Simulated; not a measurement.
Al(PH3)Et3 (C6H18AlP). The state is a singlet with charge 0. Geometry r2SCAN-D4/def2-SVP.

Cartesian coordinates in Å:
```
Al -0.4221 -0.1413 0.2548
P 1.7118 0.5722 -1.0292
H 1.7566 0.4437 -2.4433
H 2.9508 -0.0615 -0.7438
H 2.1649 1.9161 -0.9481
C 0.4279 -0.4408 2.0290
C 1.1095 0.7781 2.6642
H 1.1454 -1.2824 1.9633
H -0.3624 -0.8119 2.7134
H 1.5374 0.5693 3.6614
H 1.9422 1.1576 2.0424
H 0.4077 1.6208 2.7871
C -0.8755 -1.7300 -0.8546
C 0.1787 -2.8435 -0.9019
H -1.1295 -1.4072 -1.8837
H -1.8250 -2.1461 -0.4597
H -0.1341 -3.7163 -1.5031
H 1.1328 -2.4922 -1.3382
H 0.4211 -3.2199 0.1066
C -1.4667 1.5297 -0.0205
C -1.7638 1.9069 -1.4775
H -0.9655 2.3740 0.4928
H -2.4250 1.4116 0.5260
H -2.3732 2.8234 -1.5761
H -0.8378 2.0863 -2.0559
H -2.3061 1.1037 -2.0053
```

Task: Estimate the orbital energies around the gap (eV) with PBE-D4/def2-SVP, PBE-D4/def2-TZVP, BLYP-D4/def2-TZVP, PBE0-D4/def2-SVP, BHLYP-D4/def2-TZVP.

Result: 
| orbital | PBE-D4/def2-SVP | PBE-D4/def2-TZVP | BLYP-D4/def2-TZVP | PBE0-D4/def2-SVP | BHLYP-D4/def2-TZVP |
| --- | --- | --- | --- | --- | --- |
| HOMO−9 | -8.53 | -8.61 | -8.49 | -9.99 | -11.34 |
| HOMO−8 | -8.31 | -8.39 | -8.28 | -9.74 | -11.09 |
| HOMO−7 | -8.25 | -8.34 | -8.22 | -9.72 | -11.09 |
| HOMO−6 | -8.25 | -8.34 | -8.22 | -9.72 | -11.08 |
| HOMO−5 | -7.71 | -7.83 | -7.77 | -9.16 | -10.62 |
| HOMO−4 | -7.53 | -7.65 | -7.59 | -8.97 | -10.42 |
| HOMO−3 | -7.53 | -7.65 | -7.59 | -8.97 | -10.42 |
| HOMO−2 | -6.59 | -6.69 | -6.59 | -7.88 | -9.11 |
| HOMO−1 | -5.22 | -5.33 | -5.23 | -6.48 | -7.71 |
| HOMO | -5.22 | -5.33 | -5.23 | -6.48 | -7.71 |
| LUMO | -0.82 | -1.11 | -0.98 | 0.06 | 0.78 |
| LUMO+1 | -0.82 | -1.11 | -0.98 | 0.07 | 0.78 |
| LUMO+2 | -0.32 | -0.57 | -0.53 | 0.52 | 0.92 |
| LUMO+3 | 0.64 | 0.20 | 0.29 | 1.44 | 1.64 |
| LUMO+4 | 1.41 | 0.78 | 0.81 | 2.26 | 2.20 |
| LUMO+5 | 1.41 | 0.79 | 0.82 | 2.26 | 2.20 |

Wall time of the runs with 26 atoms in the input: PBE-D4/def2-SVP single point, 3 s; PBE0-D4/def2-SVP single point, 4.6 s; BLYP-D4/def2-TZVP single point, 6 s; PBE-D4/def2-TZVP single point, 8 s; BHLYP-D4/def2-TZVP single point, 11 s. They ran on 4 threads of Intel Xeon Platinum 8259CL. Launch command: `dft run in.yaml --threads 4 --pin off --events-out ev --progress --plain --max-ram 6963MiB`. This isn't a like-for-like benchmark. The hosts were shared with other jobs. The program was a development build.
